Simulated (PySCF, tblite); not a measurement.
**A complex of arsenic trifluoride and acetonitrile**

A gas-phase complex of arsenic trifluoride and acetonitrile; neutral, singlet. The structure comes from a short search (6 tight-binding starts) and was optimised by PBE0-D3(BJ)/def2-SVPD; another way of binding may lie lower.

This structure isn't a minimum: the optimisation stopped short of the minimum along a soft mode, which is imaginary here (27i cm⁻¹ by PBE0-D3(BJ)/def2-SVPD), and forces of up to 0.010 eV/Å are left. All values below rest on it.

Parts: 1 = arsenic trifluoride (F[As](F)F), atoms 1–4; 2 = acetonitrile (CC#N), atoms 5–10.

Coordinates in Å:
```
F1     -0.919   -0.361   -1.004
As2    -0.450   -0.303    0.684
F3      1.088   -1.076    0.404
F4      0.165    1.327    0.577
C5      3.060    0.928    3.881
C6      1.767    0.399    3.497
N7      0.739   -0.021    3.178
H8      3.359    1.715    3.175
H9      3.009    1.353    4.892
H10     3.812    0.128    3.864
```

Contacts between parts, classed by geometry: F1–As2···N7 2.777 Å (pnictogen bond, 169°).

Interaction energies are complex less parts, with the parts frozen as they stand in it; counterpoise-corrected, in kcal/mol (PySCF).

(1) How strongly do the parts interact, level by level?

(2) What holds them together? Decompose the wB97M-D3(BJ)/def2-SVPD energy: frozen parts, their antisymmetrised product, then relaxation.

The orbital term holds the superposition error of 1.3 kcal/mol.

The parts were also relaxed and run alone, at the levels used for the complex: shieldings by PBE0/pcSseg-1; core levels by delta-SCF with SCAN, pcX-2 on the ionised atom and pcseg-1 elsewhere, spin-free X2C.

(3) How do these values change when the complex forms?

## Answers

(1) 
| level | interaction | superposition error removed |
| --- | --- | --- |
| wB97M-D3(BJ)/def2-SVPD | -6.44 | -1.35 |
| PBE0-D3(BJ)/def2-SVPD | -6.76 | -1.35 |

(2) electrostatic -11.7, Pauli repulsion +11.7, orbital relaxation -6.3, dispersion correction -1.5 kcal/mol, which sum to the value before the counterpoise correction; the Pauli term holds the exchange-correlation of the frozen density too. Of the attraction, 60 % is electrostatic, 32 % is orbital relaxation, 8 % is dispersion correction.

(3) 
| property | alone | in the complex | change |
| --- | --- | --- | --- |
| F1–As2 bond (Å) | 1.737 | 1.753 | +0.016 |
| shielding of As2 (ppm) | 978.8 | 1017.0 | +38.2 |
| shielding of N7 (ppm) | -39.4 | -24.0 | +15.5 |
| shielding of F1 (ppm) | 192.4 | 197.1 | +4.6 |
| F1 1s core level (eV) | 692.72 | 691.58 | -1.14 |
| F3 1s core level (eV) | 692.72 | 691.80 | -0.92 |
| N7 1s core level (eV) | 405.35 | 405.75 | +0.40 |

The core-hole state of N7 is spin-contaminated (⟨S²⟩ 0.81 against 0.75 for a pure doublet), so that value and differences from it are less sure.

Shieldings and excitations lack spin-orbit coupling, which matters at and next to atoms heavier than Zn.

The 5 runs behind this took 24 min in all, one thread each of Arm Neoverse V1 on a shared host, launched as `OMP_NUM_THREADS=1 python cluster_run.py task.json out`.
